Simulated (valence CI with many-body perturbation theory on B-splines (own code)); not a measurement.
**Basis-set convergence for Md78+**

Computed by valence CI with perturbative core correlation (CI+MBPT): five valence electrons over a frozen Dirac-Fock core [Ar], radial functions for each j: 7 s, 7 p, 8 d, 6 f, 4 g, 1 h, with the one-electron correlation potential Σ1, the two-electron term Σ2, the three-electron term Σ3, Breit, model QED; selected CI, second order for the rest, scaled by the run's own slope (own B-spline code, finite nucleus).

No measured spectrum was set against this ion. As an estimate, large intervals hold to a few tenths of a per cent, small ones and those within an open d or f shell to about a per cent. Only levels of the ground parity were solved; by the run's estimate the other parity begins above the list, which can be wrong where configurations are misplaced.

The reference run has the lowest level (3d3/2^4 3d5/2) J=5/2 and an ionisation energy of 10407.4 eV. Its largest variational space holds 19995 state functions.

Levels are named by their leading jj configuration (3d3/2^4 stands for four electrons in 3d with j = 3/2), which in mixed levels can hold well under half, so a name can repeat and another be missing. Letters in brackets count levels of one name in rising energy.

Changed runs:
A. basis 6 s, 6 p, 5 d, 5 f, 1 g
B. basis 5 s, 5 p, 4 d, 4 f

Excitation energies of the reference run in cm⁻¹, and shifts in cm⁻¹:

| Level | Reference | A | B |
| --- | --- | --- | --- |
| (3d3/2^3 3d5/2^2) J=5/2 [a] | 2335820 | -284 | -636 |
| (3d3/2^3 3d5/2^2) J=11/2 | 2450740 | +48 | +204 |
| (3d3/2^3 3d5/2^2) J=7/2 [a] | 2455620 | -97 | +108 |
| (3d3/2^3 3d5/2^2) J=3/2 [a] | 2493990 | -134 | +34 |
| (3d3/2^3 3d5/2^2) J=9/2 | 2537270 | -2.5 | +615 |
| (3d3/2^3 3d5/2^2) J=5/2 [b] | 2597160 | +25 | +959 |
| (3d3/2^3 3d5/2^2) J=7/2 [b] | 2643230 | +51 | +987 |
| (3d3/2^3 3d5/2^2) J=1/2 | 2676720 | -13 | +1090 |
| (3d3/2^3 3d5/2^2) J=3/2 [b] | 2897540 | +148 | +1605 |
| Ionisation energy (eV) | 10407.4 | -0.096 | -0.21 |

Run times: 3 timed runs behind this took 25 to 51 s of wall time each, on one thread of Arm Neoverse N1. The hosts were shared, so the times are rough.
